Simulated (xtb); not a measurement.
C5H11N2, doublet, from a rough starting geometry; GFN2-xTB run with xtb 6.7.1.

Input for xtb:
```
$ xtb mol.xyz --gfn 2 --uhf 1 --opt vtight --json

# file mol.xyz
18

C      2.59205343     0.52912222    -0.01053440
C      1.10890528     0.67565485     0.08816358
N      0.54730398     1.76904118    -0.21917101
N      0.48721687    -0.45861754     0.54058572
C     -0.94061095    -0.60889134     0.38079437
C     -1.70517238     0.66738567     0.74762147
C     -1.22681185    -0.95942471    -1.09538800
H      2.99743738     0.24629697     0.97073451
H      2.91922456    -0.31820042    -0.70575009
H      3.10631562     1.38493885    -0.32192582
H      1.01864036    -1.27035594     0.46732714
H     -1.25091814    -1.46150904     1.04538142
H     -1.22234377     1.54397548     0.25028104
H     -1.53522465     0.80058558     1.78889465
H     -2.73280775     0.60503454     0.44935016
H     -2.29816299    -1.19455206    -1.20022203
H     -1.05284318    -0.11617523    -1.76636976
H     -0.75344600    -1.82560001    -1.40674687
```

Task: Write the output that xtb gives for this input, abridged.

Result: 
```
   ID    Z sym.   atoms
    1    6 C      1, 2, 5-7
    2    7 N      3, 4
    3    1 H      8-18

           -------------------------------------------------
          |                Calculation Setup                |
           -------------------------------------------------

           -------------------------------------------------
          |                 G F N 2 - x T B                 |
           -------------------------------------------------

          ...................................................
          :                      SETUP                      :
          :.................................................:
          :  # basis functions                  39          :
          :  # atomic orbitals                  39          :
          :  # shells                           25          :
          :  # electrons                        41          :
          :  max. iterations                   250          :
          :  Hamiltonian                  GFN2-xTB          :
          :  restarted?                      false          :
          :  GBSA solvation                  false          :
          :  PC potential                    false          :
          :  electronic temp.          300.0000000     K    :
          :  accuracy                    1.0000000          :
          :  -> integral cutoff          0.2500000E+02      :
          :  -> integral neglect         0.1000000E-07      :
          :  -> SCF convergence          0.1000000E-05 Eh   :
          :  -> wf. convergence          0.1000000E-03 e    :
          :  Broyden damping             0.4000000          :
          :  net charge                          0          :
          :  unpaired electrons                  1          :
          ...................................................

 iter      E             dE          RMSdq      gap      omega  full diag
   1    -22.3525688 -0.223526E+02  0.300E+00    3.69       0.0  T
   2    -22.3783921 -0.258233E-01  0.183E+00    3.89       1.0  T
   3    -22.3802706 -0.187851E-02  0.659E-01    3.86       1.0  T
   4    -22.3812188 -0.948254E-03  0.216E-01    3.93       1.0  T
   5    -22.3813665 -0.147653E-03  0.748E-02    3.89       1.0  T
   6    -22.3813881 -0.215946E-04  0.394E-02    3.91       1.0  T
   7    -22.3813934 -0.528881E-05  0.131E-02    3.90       1.8  T
   8    -22.3813946 -0.122056E-05  0.268E-03    3.91       8.8  T
   9    -22.3813946 -0.160738E-07  0.121E-03    3.91      19.4  T
  10    -22.3813946 -0.144252E-08  0.239E-04    3.91      98.7  T
  11    -22.3813946 -0.604707E-10  0.107E-04    3.91     220.9  T

   *** convergence criteria satisfied after 11 iterations ***

         :::::::::::::::::::::::::::::::::::::::::::::::::::::
         ::                     SUMMARY                     ::
         :::::::::::::::::::::::::::::::::::::::::::::::::::::
         :: total energy             -22.062430651526 Eh    ::
         :: gradient norm              0.119209025054 Eh/a0 ::
         :: HOMO-LUMO gap              3.907164307271 eV    ::
         ::.................................................::
         :: SCC energy               -22.381357016942 Eh    ::
         :: -> isotropic ES            0.025206551145 Eh    ::
         :: -> anisotropic ES          0.004451987435 Eh    ::
         :: -> anisotropic XC          0.019176585940 Eh    ::
         :: -> dispersion             -0.011435981160 Eh    ::
         :: repulsion energy           0.318926365416 Eh    ::
         :: add. restraining           0.000000000000 Eh    ::
         :: total charge              -0.000000000000 e     ::
         :::::::::::::::::::::::::::::::::::::::::::::::::::::

      -----------------------------------------------------------
     |                   =====================                   |
     |                        A N C O P T                        |
     |                   =====================                   |
     |               Approximate Normal Coordinate               |
     |                Rational Function Optimizer                |
      -----------------------------------------------------------
      -----------------------------------------------------------
     |                   =====================                   |
     |                        A N C O P T                        |
     |                   =====================                   |
     |               Approximate Normal Coordinate               |
     |                Rational Function Optimizer                |
      -----------------------------------------------------------

          ...................................................
          :                      SETUP                      :
          :.................................................:
          :   optimization level         verytight          :
          :   max. optcycles                   360          :
          :   ANC micro-cycles                  20          :
          :   degrees of freedom                48          :
          :.................................................:
          :   RF solver                   davidson          :
          :   write xtbopt.log                true          :
          :   linear?                        false          :
          :   energy convergence         0.1000000E-06 Eh   :
          :   grad. convergence          0.2000000E-03 Eh/α :
          :   maxmium RF displ.          1.0000000          :
          :   Hlow (freq-cutoff)         0.1000000E-01      :
          :   Hmax (freq-cutoff)         5.0000000          :
          :   S6 in model hess.         20.0000000          :
          ...................................................

generating ANC from exact Hessian ...
Using Lindh-Hessian (1995)
 Shifting diagonal of input Hessian by    7.4529864865543853E-003
 Lowest  eigenvalues of input Hessian
[...]
 * total energy  :   -22.0757964 Eh     change       -0.2194731E-04 Eh
 * total energy  :   -22.0758080 Eh     change       -0.1156793E-04 Eh
 * total energy  :   -22.0758165 Eh     change       -0.8484259E-05 Eh
 * total energy  :   -22.0758232 Eh     change       -0.6730811E-05 Eh
 * total energy  :   -22.0758258 Eh     change       -0.2633209E-05 Eh
 * total energy  :   -22.0758276 Eh     change       -0.1714623E-05 Eh
 * total energy  :   -22.0758287 Eh     change       -0.1195883E-05 Eh
 * total energy  :   -22.0758298 Eh     change       -0.1049191E-05 Eh
 * total energy  :   -22.0758307 Eh     change       -0.9219432E-06 Eh
 * total energy  :   -22.0758312 Eh     change       -0.4986535E-06 Eh
 * total energy  :   -22.0758314 Eh     change       -0.1789593E-06 Eh
 * total energy  :   -22.0758315 Eh     change       -0.9735818E-07 Eh
   *** GEOMETRY OPTIMIZATION CONVERGED AFTER 16 ITERATIONS ***
         :: total energy             -22.075831495854 Eh    ::
[...]
      -------------------------------------------------------------
         1        2.0000           -0.6553774             -17.8337
       ...           ...                  ...                  ...
         9        2.0000           -0.5187990             -14.1172
        10        2.0000           -0.5032593             -13.6944
        11        2.0000           -0.4985634             -13.5666
        12        2.0000           -0.4918224             -13.3832
        13        2.0000           -0.4792428             -13.0409
        14        2.0000           -0.4646907             -12.6449
        15        2.0000           -0.4603110             -12.5257
        16        2.0000           -0.4559366             -12.4067
        17        2.0000           -0.4450906             -12.1115
        18        2.0000           -0.4376599             -11.9093
        19        2.0000           -0.3928547             -10.6901
        20        2.0000           -0.3716967             -10.1144
        21        1.0000           -0.3314052              -9.0180 (HOMO)
        22                         -0.1813559              -4.9349 (LUMO)
        23                          0.0161346               0.4390
        24                          0.0801392               2.1807
        25                          0.1015285               2.7627
        26                          0.1280716               3.4850
        27                          0.1433546               3.9009
        28                          0.1595778               4.3423
        29                          0.1661956               4.5224
        30                          0.1802428               4.9047
        31                          0.1997841               5.4364
        32                          0.2030237               5.5246
       ...                                ...                  ...
        39                          0.6575026              17.8916
      -------------------------------------------------------------
                  HL-Gap            0.1500493 Eh            4.0831 eV
             Fermi-level           -0.3039657 Eh           -8.2713 eV

     #   Z          covCN         q      C6AA      α(0)
     1   6 C        3.760    -0.108    22.610     6.779
     2   6 C        2.802     0.180    24.135     8.048
     3   7 N        0.922    -0.364    29.302     7.822
     4   7 N        2.693    -0.206    25.489     7.498
     5   6 C        3.788     0.059    19.601     6.306
     6   6 C        3.755    -0.119    22.841     6.815
     7   6 C        3.754    -0.115    22.753     6.802
     8   1 H        0.925     0.051     2.304     2.374
     9   1 H        0.925     0.046     2.373     2.409
    10   1 H        0.925     0.062     2.179     2.308
    11   1 H        0.860     0.149     1.410     1.860
    12   1 H        0.923     0.035     2.511     2.478
    13   1 H        0.922     0.108     1.712     2.046
    14   1 H        0.925     0.048     2.341     2.393
    15   1 H        0.925     0.049     2.333     2.389
    16   1 H        0.925     0.041     2.433     2.439
    17   1 H        0.925     0.052     2.295     2.369
    18   1 H        0.925     0.031     2.567     2.506

 Mol. C6AA /au·bohr⁶  :       2537.672371
 Mol. C8AA /au·bohr⁸  :      54194.325581
 Mol. α(0) /au        :         75.639757

Wiberg/Mayer (AO) data.
largest (>0.10) Wiberg bond orders for each atom

 ---------------------------------------------------------------------------
     #   Z sym  total        # sym  WBO       # sym  WBO       # sym  WBO
 ---------------------------------------------------------------------------
     1   6 C    3.985 --    10 H    0.986     9 H    0.973     8 H    0.973
                             2 C    0.932
     2   6 C    3.966 --     3 N    1.885     4 N    1.122     1 C    0.932
     3   7 N    2.413 --     2 C    1.885     4 N    0.189
     4   7 N    3.319 --     2 C    1.122     5 C    0.985    11 H    0.948
                             3 N    0.189
     5   6 C    3.977 --     6 C    1.013     7 C    0.996     4 N    0.985
                            12 H    0.955
     6   6 C    3.986 --     5 C    1.013    14 H    0.984    15 H    0.980
                            13 H    0.884
     7   6 C    3.995 --     5 C    0.996    18 H    0.987    16 H    0.985
                            17 H    0.985
     8   1 H    0.997 --     1 C    0.973
     9   1 H    0.998 --     1 C    0.973
    10   1 H    0.996 --     1 C    0.986
    11   1 H    0.978 --     4 N    0.948
    12   1 H    0.998 --     5 C    0.955
    13   1 H    0.988 --     6 C    0.884
    14   1 H    0.998 --     6 C    0.984
    15   1 H    0.997 --     6 C    0.980
    16   1 H    0.998 --     7 C    0.985
    17   1 H    0.997 --     7 C    0.985
    18   1 H    0.999 --     7 C    0.987
 ---------------------------------------------------------------------------

Topologies differ in total number of bonds
Writing topology from bond orders to xtbtopo.mol

molecular dipole:
                 x           y           z       tot (Debye)
 q only:       -0.056      -0.994       0.187
   full:        0.191      -1.553       0.164       3.999
molecular quadrupole (traceless):
                xx          xy          yy          xz          yz          zz
 q only:        5.008      -1.874      -4.336       0.049       0.713      -0.672
  q+dip:        6.396      -2.395      -5.725      -0.011       0.680      -0.671
   full:        6.849      -2.149      -6.372       0.004       1.198      -0.477

optimized geometry written to: xtbopt.xyz

           -------------------------------------------------
          | TOTAL ENERGY              -22.075831495854 Eh   |
          | GRADIENT NORM               0.000084052979 Eh/α |
          | HOMO-LUMO GAP               4.083050007154 eV   |
           -------------------------------------------------

normal termination of xtb
```
